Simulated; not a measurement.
Harmonic frequencies (cm⁻¹) at PBE0-D4/def2-TZVP from the program: 106, 132, 231, 266, 280, 304, 326, 332, 363, 376, 421, 761, 782, 798, 841, 853, 932, 951, 986, 1571, 1574, 3632, 3643, 3732, 3746, 3929, 3936.

Each molecule was computed in one conformer, which needn't be the lowest.

Q: Which molecule is it?
A. `F[SiH2]N([SiH3])[SiH3]`
B. `N[Si](N)(O)O`
C. `C#C[SiH](Cl)OC`
D. `N[SiH](Cl)O[SiH3]`

A: B.

Wall-clock times of runs on species here: PBE0-D4/def2-TZVP vibrational analysis (4 runs), 54 s to 3.6 min each. They ran on 2 to 4 threads of AMD EPYC 7R13 or Arm Neoverse V2 (where recorded), plus one NVIDIA H100 GPU for one of the runs. Some shared hosts and GPUs; development build.
